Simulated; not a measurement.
Two structures of C2H8AlCl, singlet, reached by relaxing down either side of one saddle point (PBE0-D4/def2-TZVP). Energies are electronic, without zero-point energy. Computed with an electronic-structure code (basis: def2-TZVPP and def2-QZVPP); correlated methods freeze the cores. Extrapolation: Hartree–Fock as exp(−7.88 √X), correlation as X^−2.97. First:

Al1  (-0.860, 0.970, 0.507)
C2  (-0.333, -0.295, -0.902)
C3  (0.279, -1.603, -0.403)
H4  (-1.496, 0.425, 1.862)
H5  (-1.009, 2.528, 0.169)
H6  (1.402, 2.685, 1.168)
Cl7  (1.566, 1.451, 1.488)
H8  (-1.233, -0.512, -1.493)
H9  (0.349, 0.205, -1.600)
H10  (0.510, -2.296, -1.219)
H11  (-0.391, -2.125, 0.286)
H12  (1.216, -1.432, 0.138)
(Å)

Second:

```
12
angstrom
Al -0.9119 1.5074 1.0800
C 0.2668 -0.0904 -0.8116
C 0.5481 -1.5220 -0.3991
H -1.6275 0.2193 1.6427
H -1.5265 2.4842 0.0058
H 0.7720 0.6148 -0.1292
Cl 0.7679 2.2036 2.1591
H -0.8117 0.1053 -0.8661
H 0.6626 0.1549 -1.7995
H 0.1034 -2.2244 -1.1065
H 0.1355 -1.7369 0.5883
H 1.6214 -1.7156 -0.3637
```

Problem. Which bonds change from the first to the second?

Solution. C₂H₇Al ([CH3][CH2][AlH2]) + HCl → AlH₂Cl ([AlH2][Cl]) + C₂H₆ (CC); bonds formed: C2–H6; dative contacts that become bonds: Al1–Cl7; bonds broken: Al1–C2, H6–Cl7.

Problem. Give the saddle point's structure and its height above each. (Judge from chemistry; the value comes from the calculation.)

Solution. By the calculation: 0.283 eV above the first and 2.085 eV above the second (CCSD(T) at an estimated basis limit (MP2 extrapolated from triple and quadruple zeta, plus CCSD(T) − MP2 in triple zeta)).
Al1  (-0.985, 1.090, 0.678)
C2  (-0.063, -0.037, -0.735)
C3  (0.447, -1.415, -0.319)
H4  (-1.557, 0.260, 1.900)
H5  (-1.577, 2.471, 0.181)
H6  (0.976, 0.952, 0.304)
Cl7  (1.365, 1.722, 1.381)
H8  (-0.978, -0.148, -1.341)
H9  (0.626, 0.443, -1.444)
H10  (0.653, -2.058, -1.179)
H11  (-0.279, -1.932, 0.313)
H12  (1.373, -1.347, 0.261)
(Å)

No T1 diagnostic of these runs exceeds 0.010.

Hydrogen chloride, the by-product of chloride precursors, can attack films and sites by steps of this kind.

Labels in which every atom is bracketed show which atoms are joined, not bond orders.

For scale, one of the runs: CCSD(T)/def2-TZVPP, 258 basis functions, launched by `dft run in.yaml --threads 4 --pin off --events-out ev --progress --plain --max-ram 9574MiB`. The run took 2.1 min on 4 CPU threads of an Arm Neoverse V1 (shared host), with 5.6 GiB of host memory at its peak.
